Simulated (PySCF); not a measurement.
Structure revision by computed shifts

A compound C₄H₁₁NOSi₂ gives the data below (simulated from a calculation) and was assigned the structure `O=C(C/C=C\[SiH3])N[SiH3]`.

13C{1H} NMR (computed): δ 181.1 (C), 159.5 (CH), 147.8 (CH), 23.9 (CH3).

1H NMR (400 MHz, computed): δ 7.97 (m, 1H), 6.97 (m, 1H), 5.22 (br s, 1H), 4.37 (d, 2H), 4.18 (d, 3H), 3.17 (s, 3H).

Isolated molecule, one computed conformer, equivalent nuclei averaged, non-relativistic. Geometry: GFN2-xTB; shieldings: GIAO PBE0/pcSseg-1; PySCF.

Scale: 1H (31.72 ppm) and 13C (186.93 ppm) against TMS (reference shieldings calculated alike).

Question: Compare with the shifts computed for the proposed structure, pairing carbons in order of shift.

Answer: Atoms are numbered as in `[O:1]=[C:2]([CH2:3]/[CH:4]=[CH:5]\[SiH3:6])[NH:7][SiH3:8]`. Hydrogens are named by the atom that carries them.

| atom | computed for proposal | given list | difference |
| --- | --- | --- | --- |
| C2 | 177.5 | 181.1 | -3.6 |
| C4 | 160.4 | 159.5 | +0.9 |
| C5 | 125.6 | 147.8 | -22.2 |
| C3 | 47.6 | 23.9 | +23.7 |

The rms difference is 16.3 ppm and the largest +23.7 ppm at C3 (sp3 CH2 α to a carbonyl). The carbon types in order of shift don't match either: C, CH, CH, CH2 for the proposal against C, CH, CH, CH3 in the data. The proposal doesn't fit.

Question: Which isomer fits?

Answer: SMILES CNC(=O)[SiH2]/C=C/[SiH3].

Carbon types of the structure: 1 × C, 2 × CH, 1 × CH3, leaving 6 H on heteroatoms. δC 181.1: carbonyl carbon. δC 159.5, 147.8: alkene CH; as expected for a trigonal carbon in a double bond. δH 7.97, 6.97: hydrogen on an alkene CH; olefinic region. δH 5.22: hydrogen on an amide-type nitrogen; exchangeable, gas-phase position.

The data come from this structure; uniqueness wasn't tested.

Exchangeable OH/NH protons stand at their gas-phase positions; hydrogen bonding in a real sample shifts them, mostly to higher δ. Shifts are as computed. Against solution values, carbons near 30 ppm lie about +3 ppm off and those near 130 ppm about +5 ppm. Of 1309 compounds with measured shifts, 239 miss one by over three times the rms of a fit or turn the order of signals round; such compounds aren't used in these exercises. The C=O carbon of an acid or of an amide with N–H lies up to 10 ppm further downfield in solution, through hydrogen bonding that the calculation lacks. Multiplicities follow the n + 1 count of equivalent neighbours, as no J values were calculated; m marks all less simple cases, F and P coupling included.

Time and hardware: of two timed runs behind this (PBE0/pcSseg-1 NMR shielding; inputs of 19 atoms), the shorter needed 52 s of wall time and the longer 89 s, on one thread of Arm Neoverse N1 or Arm Neoverse V1. The hosts were shared, so the times are rough.
